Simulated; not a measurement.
Reactions of CH$_{5}$CdNO (`C[O][Cd][NH2]`).

Isolated molecules relaxed with PBE0-D4/def2-TZVP; ΔE leaves out vibrations. CBS: MP2 limit from def2 TZ/QZ plus the TZ coupled-cluster correction, frozen cores. This one scheme is used for every species. Triplets are unrestricted, without spin–orbit coupling. Elements past krypton have def2 core potentials. For Cd, Sn outer-core shells are correlated without core-valence functions, which leaves a few kJ/mol of doubt a bond. One conformer a species, not always the lowest.

Order these by ΔE at CCSD(T)/CBS, lowest first. (Estimate.)
A. `C[O][Cd][NH2]` + H₂O → `[NH2][Cd][OH]` + CH₃OH
B. `C[O][Cd][NH2]` + `O[SiH3]` → `[NH2][Cd][O][SiH3]` + CH₃OH
C. `C[O][Cd][NH2]` + `C[O][Sn][OH]` → `C[O][Cd][OH]` + `C[O][Sn][NH2]`
D. `C[O][Cd][NH2]` + H₂S → `[NH2][Cd][SH]` + CH₃OH
E. `C[O][Cd][NH2]` → `[CH2]` (triplet) + `[NH2][Cd][OH]`

D (-22.9 kcal/mol), B (-8.2 kcal/mol), A (-1.8 kcal/mol), C (+4.2 kcal/mol), E (+87.7 kcal/mol).

Largest T1 diagnostic: 0.017, for `C[O][Sn][OH]`.

Wall-clock times of runs on species here: PBE0-D4/def2-TZVP vibrational analysis (12 runs), 0.8 s to 2.9 min each. They ran on 2 to 4 threads of various AMD EPYC, Arm Neoverse and Intel Xeon processors (where recorded). Some shared hosts; development build.
